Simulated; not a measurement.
Born–Oppenheimer molecular dynamics of C3H3ClF2Si (10 atoms, charge 0, multiplicity 1). It starts from a relaxed structure.

Theory: RKS PBE/STO-3G.

```json
{
  "ensemble": "NVE (velocity Verlet)",
  "time step": "0.5 fs",
  "steps asked": "400",
  "starting velocities drawn for": "700 K",
  "seed": "955679"
}
```

First frame:

```xyz
10
Properties=species:S:1:pos:R:3
C 0.435 -1.050 1.202
C -0.009 -0.162 0.053
C -0.358 -0.289 -1.280
F -0.463 -1.308 -2.171
Si -0.429 1.429 -0.714
F -1.802 2.273 -0.398
Cl 1.046 2.889 -1.204
H 0.451 -2.116 0.899
H -0.243 -0.945 2.074
H 1.455 -0.772 1.541
```

Q: What does the run give?

A: All steps were run.

```json
{"steps done": "400", "time covered": "200 fs", "mean temperature over the second half": "380 K", "spread of the potential energy over the second half": "8.4 meV per atom", "mean potential energy of the second half above the start": "33.4 meV per atom"}
```

The conserved energy stayed within 0.45 meV per atom of its start (net change 0.35 meV per atom), so the integration is sound. The temperature averaged 0.54 of the 700 K drawn at the start: a run that starts near a minimum puts about half its kinetic energy into the potential. A run of 0.2 ps of so small a system gives no equilibrium averages. Limits of this set-up: minimal basis.

Q: What happens to the structure?

A: The same pairs are bonded in the first frame and the last. Pairs count as bonded within 1.25 times the sum of covalent radii (0.12 Å more for H–H). This is one draw of velocities; another would differ in detail.

Q: How do temperature and energy run in time?

A: 
```csv
time (fs),T (K),potential energy less start (eV),conserved less start (meV/atom)
0.0,700,0.000,0.00
10.0,481,0.227,0.03
20.0,450,0.259,0.04
30.0,511,0.196,0.04
40.0,382,0.329,0.06
50.0,348,0.365,0.09
60.0,384,0.328,0.12
70.0,388,0.325,0.15
80.0,227,0.491,0.16
90.0,331,0.383,0.16
100.0,335,0.379,0.19
110.0,267,0.449,0.21
120.0,358,0.356,0.23
130.0,394,0.318,0.25
140.0,403,0.310,0.26
150.0,339,0.376,0.27
160.0,383,0.331,0.31
170.0,436,0.276,0.31
180.0,249,0.470,0.34
190.0,381,0.334,0.35
200.0,396,0.318,0.35
```

The run took 7.2 min on 1 CPU thread of a shared host.
